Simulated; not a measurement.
The lanthanum ion La4+, 53 electrons, occupied as [Kr] 4d10 5s2 5p5.

Calculated with a radial shooting solver on a logarithmic mesh with Libxc functionals: scalar-relativistic Kohn-Sham, PBE, spin-polarised, spherical densities, finite nucleus; open shells are filled with parallel spins first (spin-orbit coupling, left out, can overturn this in heavy ions); Fermi nuclear charge, rms radius 4.855 fm.

Energy parts (Ry):
total: -16979.4739
kinetic: 17959.2948
electron-nucleus: -40943.1696
Hartree: 6408.3295
exchange-correlation: -403.9286

Orbitals (lengths in bohr, moments of r in powers of bohr; <r^-3> diverges for s and p1/2):
orbital	occ.	eigenvalue (Ry)	<1/r>	<r^2>	<r^-3>	<r^4>
1s up	1	-2850.786	62.01	0.0008538	-	1.918e-06
1s down	1	-2850.781	62.01	0.0008538	-	1.918e-06
2s up	1	-456.2016	14.28	0.01362	-	0.0003186
2s down	1	-456.1991	14.28	0.01362	-	0.0003186
2p up	3	-409.1904	13.55	0.01084	7487	0.0002326
2p down	3	-409.1861	13.55	0.01084	7487	0.0002326
3s up	1	-99.78463	5.171	0.09291	-	0.01307
3s down	1	-99.78043	5.171	0.09291	-	0.01307
3p up	3	-84.77014	4.901	0.09294	1486	0.01367
3p down	3	-84.76532	4.901	0.09294	1486	0.01366
3d up	5	-63.19449	4.647	0.07969	203.9	0.01145
3d down	5	-63.18984	4.647	0.07969	203.9	0.01145
4s up	1	-22.36738	2.152	0.4821	-	0.3379
4s down	1	-22.35806	2.151	0.4821	-	0.3376
4p up	3	-17.48113	1.985	0.5450	317.4	0.4439
4p down	3	-17.47161	1.985	0.5446	317.4	0.4429
4d up	5	-10.40768	1.727	0.6798	35.67	0.7500
4d down	5	-10.39521	1.728	0.6780	35.72	0.7446
5s up	1	-5.51039	0.8732	2.564	-	9.386
5s down	1	-5.44347	0.8750	2.563	-	9.403
5p up	3	-4.22334	0.7663	3.259	52.63	15.42
5p down	2	-4.15468	0.7657	3.274	52.65	15.62

The highest occupied level is 5p down at -56.527 eV. The spin density at the nucleus is -1.094 e/bohr^3 (1s -0.360, 2s 0.090, 3s 0.073, 4s 0.263, 5s -1.160). For comparison, the ionisation energy in NIST's Atomic Spectra Database is 62 eV (semi-empirical). In exact Kohn-Sham theory the highest level is minus the ionisation energy, but local and semilocal functionals leave it too shallow, through self-interaction and a potential that decays too fast; potentials with the right tail come closer. Summed over all electrons, <r^2> = 34.11 bohr^2, which gives a Langevin (diamagnetic) susceptibility term of -27 x 10^-6 cm^3/mol. The density falls to 0.001 e/bohr^3 at r = 3.35 bohr.

Timing: the run behind this needed 0.23 s of wall time on one thread (processor not recorded).
